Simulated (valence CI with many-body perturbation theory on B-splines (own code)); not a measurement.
Energy levels of Cn XXX

Calculated by relativistic CI+MBPT: five valence electrons over a frozen Dirac-Fock core [Xe] 4f14 5d10, radial functions for each j: 7 s, 7 p, 7 d, 7 f, 4 g, 2 h, with the one-electron correlation potential Σ1, the two-electron term Σ2, the three-electron term Σ3, Breit, model QED; selected CI, second order for the rest (own B-spline code, finite nucleus).

No measured spectrum was set against this ion. As an estimate, large intervals hold to a few tenths of a per cent, small ones and those within an open d or f shell to about a per cent. Core correlation moves these levels by up to 29000 cm⁻¹, and in measured spectra 5 to 20 % of such shifts remained as error; rates that hang on mixing are uncertain with them. Among the levels kept, up to 390 cm⁻¹ of a level comes from second order outside the variational space, and about a tenth of that is noise between levels of different J, which matters for small intervals. The start configuration was taken from a lighter ion of the sequence.

Levels 1 to 45 of 50, with energies above the lowest level, (5f5/2^5) J=5/2. "Leading %" is the weight of the configuration and term that name the level; weights of strongly mixed levels are sums over their largest components and can fall short. In the jj column 3d3/2^4 stands for four electrons in 3d with j = 3/2. Lifetimes count E1, E2, E3, M1 and M2 decay at the calculated energies, and are blank where another channel may lead or the interval is too uncertain; long ones can be off by a factor of two.

```csv
No.,Configuration,Term,J,E (cm⁻¹),Leading %,Lifetime,g,Leading jj
1,5f5,4G°,5/2,0.0,35,,0.725,5f5/2^5 (93 %)
2,5f4 6s,6I,7/2,12924,51,75.2 ms,0.589,5f5/2^4 6s (87 %)
3,5f4 6s,6I,9/2,26530,28,10.9 ms,0.931,5f5/2^4 6s (87 %)
4,5f4 6s,4F,3/2,38054,41,126 μs,0.580,5f5/2^4 6s (94 %)
5,5f4 6s,4F,5/2,42891,23,160 μs,1.155,5f5/2^4 6s (92 %)
6,5f5,6H°,7/2,50509,45,180 μs,0.962,5f5/2^4 5f7/2 (94 %)
7,5f5,6H°,5/2,55765,32,212 μs,0.918,5f5/2^4 5f7/2 (90 %)
8,5f5,4F°,3/2,58891,36,319 μs,0.849,5f5/2^4 5f7/2 (95 %)
9,5f5,6F°,1/2,65418,43,5.76 ms,-0.140,5f5/2^4 5f7/2 (89 %)
10,5f3 6s2,4I°,9/2,66932,54,2.23 ms,0.823,5f5/2^3 6s^2 (83 %)
11,5f4 6s,6I,11/2,71181,63,230 μs,1.042,5f5/2^3 5f7/2 6s (89 %)
12,5f5,6H°,9/2,71586,28,793 μs,1.001,5f5/2^4 5f7/2 (73 %)
13,5f5,2L°,15/2,72212,27,,0.995,5f5/2^4 5f7/2 (97 %)
14,5f4 6s,6I,9/2,73059,51,189 μs,0.925,5f5/2^3 5f7/2 6s (81 %)
15,5f5,4I°,11/2,77076,22,4.51 ms,1.011,5f5/2^4 5f7/2 (88 %)
16,5f4 6s,6F,1/2,79731,67,481 μs,-0.389,5f5/2^3 5f7/2 6s (95 %)
17,5f5,4L°,13/2,80282,20,121 ms,1.003,5f5/2^4 5f7/2 (89 %)
18,5f5,6F°,7/2,82021,24,879 μs,1.108,5f5/2^4 5f7/2 (75 %)
19,5f4 6s,4G,7/2,82404,27,154 μs,0.939,5f5/2^3 5f7/2 6s (87 %)
20,5f4 6s,4P,1/2,83848,45,49.6 ms,2.498,5f5/2^4 6s (89 %)
21,5f4 6s,6F,3/2,85632,37,33.4 μs,0.757,5f5/2^3 5f7/2 6s (94 %)
22,5f4 6s,6I,13/2,87992,36,3.95 ms,1.040,5f5/2^3 5f7/2 6s (84 %)
23,5f4 6s,6G,5/2,88634,41,171 μs,0.899,5f5/2^3 5f7/2 6s (96 %)
24,5f5,4G°,9/2,92000,17,271 μs,1.115,5f5/2^4 5f7/2 (78 %)
25,5f4 6s,4I,9/2,92944,43,167 μs,1.011,5f5/2^3 5f7/2 6s (97 %)
26,5f3 6s2,2D°,3/2,93119,41,18.7 μs,0.804,5f5/2^3 6s^2 (94 %)
27,5f4 6s,4K,15/2,94391,31,3.38 ms,1.043,5f5/2^3 5f7/2 6s (90 %)
28,5f4 6s,6F,7/2,94487,35,81.3 μs,1.278,5f5/2^3 5f7/2 6s (92 %)
29,5f4 6s,4P,5/2,96723,27,209 μs,1.451,5f5/2^3 5f7/2 6s (91 %)
30,5f4 6s,4K,11/2,97161,46,450 μs,0.899,5f5/2^3 5f7/2 6s (93 %)
31,5f5,4P°,5/2,98214,19,127 μs,1.293,5f5/2^4 5f7/2 (78 %)
32,5f4 6s,4K,17/2,101250,27,28.2 ms,1.085,5f5/2^3 5f7/2 6s (91 %)
33,5f5,4G°,11/2,102720,25,762 μs,1.132,5f5/2^4 5f7/2 (76 %)
34,5f4 6s,4L,13/2,104600,37,409 μs,0.938,5f5/2^3 5f7/2 6s (90 %)
35,5f4 6s,2G,7/2,105400,34,16.8 μs,0.973,5f5/2^3 5f7/2 6s (88 %)
36,5f4 6s,4F,3/2,105920,34,75.6 μs,0.592,5f5/2^3 5f7/2 6s (93 %)
37,5f4 6s,2L,15/2,106780,33,1.54 ms,0.958,5f5/2^3 5f7/2 6s (95 %)
38,5f5,4P°,3/2,107170,27,446 μs,1.563,5f5/2^4 5f7/2 (88 %)
39,5f3 6s2,4G°,5/2,109870,34,32.2 μs,0.819,5f5/2^3 6s^2 (74 %)
40,5f4 6s,4G,5/2,110180,43,3.28 μs,0.891,5f5/2^3 5f7/2 6s (92 %)
41,5f4 6s,2F,5/2,110880,29,33.5 μs,1.040,5f5/2^3 5f7/2 6s (89 %)
42,5f4 6s,4G,11/2,112670,27,180 μs,1.164,5f5/2^3 5f7/2 6s (86 %)
43,5f4 6s,4F,3/2,114800,21,7.78 μs,1.187,5f5/2^3 5f7/2 6s (94 %)
44,5f5,6H°,9/2,117010,29,45.2 μs,1.013,5f5/2^3 5f7/2^2 (84 %)
45,5f4 6s,4I,9/2,118070,27,84.7 μs,0.994,5f5/2^3 5f7/2 6s (94 %)
```

Where two levels of one J and parity lie close, their mixing, g and order are uncertain.

The ionisation energy to 5f4 5I_4 of the next ion comes out as 796.92 eV. All 50 levels together are meant to be complete up to 125410 cm⁻¹.

Run time: the calculation behind this needed 28 min (wall time) on one thread of Arm Neoverse V1. The host was shared with other jobs, which can slow a run.
